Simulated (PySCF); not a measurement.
Al(Cl)3(NH3) (AlCl₃H₃N), SMILES N.[Cl][Al]([Cl])[Cl] (of its parts, which are bonded in the computed structure), neutral, multiplicity 1. Atoms are numbered in the order given.

```xyz
8

Al     0.0000     0.0000     0.0156
Cl    -1.8098     1.0449     0.4100
Cl     1.8098     1.0449     0.4100
Cl     0.0000    -2.0898     0.4100
N      0.0000     0.0000    -2.0036
H      0.0000    -0.9591    -2.3628
H      0.8306     0.4795    -2.3628
H     -0.8306     0.4795    -2.3628
```

Geometry: B3LYP-D3(BJ)/def2-SVP. The isomer is the one that the SMILES or the coordinates give; other isomers of the formula were not compared.

Two levels are set side by side: PBE/pcSseg-1 (PySCF) and PBE0/pcSseg-1 (PySCF). GIAO shifts against HCl (³⁵Cl), NH3 (¹⁵N), TMS (¹H) at the same level; non-relativistic, no solvent, atoms listed together averaged. Without spin–orbit terms, shifts of atoms bonded to Cl or Br come out too high at both levels. Differences are taken from unrounded values.

```
quantity                        PBE0
------------------------------  ----
δ(³⁵Cl) of Cl2, Cl3, Cl4 (ppm)   2.0
δ(¹⁵N) of N5 (ppm)              49.4
δ(¹H) of H6, H7, H8 (ppm)       2.64
```

### Question
What does PBE give, and how far is it from PBE0? (The exact figures need the calculation; the answer reports its results.)

### Answer

| quantity | PBE | PBE minus PBE0 |
|---|---|---|
| δ(³⁵Cl) of Cl2, Cl3, Cl4 (ppm) | 19.8 | 17.8 |
| δ(¹⁵N) of N5 (ppm) | 54.8 | 5.4 |
| δ(¹H) of H6, H7, H8 (ppm) | 2.45 | -0.19 |

Rough cost on one machine, each run with all the roots and properties that it gave: PBE0 against PBE within a factor of 2.
